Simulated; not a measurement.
Results of a calculation; reference values are marked as such.
Species: Np14+. Configuration: [Xe] 4f14 5d10 6s1. Code: a radial shooting solver on a logarithmic mesh with Libxc functionals. Model: Dirac Kohn-Sham, PBE, spin-unpolarised, spherical densities, point nucleus.

Spin-orbit splittings of the eigenvalues, e(l+1/2) - e(l-1/2), with zeta = 2 splitting/(2l+1) and mean radii in bohr:

| shell | occ. | splitting (eV) | zeta (eV) | <r> j=l-1/2 | <r> j=l+1/2 |
|---|---|---|---|---|---|
| 2p | 6 | 4042 | 2695 | 0.04493 | 0.05531 |
| 3p | 6 | 934.3 | 622.9 | 0.1359 | 0.1545 |
| 3d | 10 | 188.3 | 75.31 | 0.1332 | 0.1387 |
| 4p | 6 | 245.4 | 163.6 | 0.3123 | 0.3489 |
| 4d | 10 | 45.02 | 18.01 | 0.3451 | 0.3559 |
| 4f | 14 | 11.88 | 3.395 | 0.3436 | 0.3489 |
| 5p | 6 | 60.89 | 40.59 | 0.6704 | 0.7427 |
| 5d | 10 | 9.672 | 3.869 | 0.8099 | 0.8319 |

Time and hardware: the run behind this needed 0.19 s of wall time on one thread (processor not recorded).
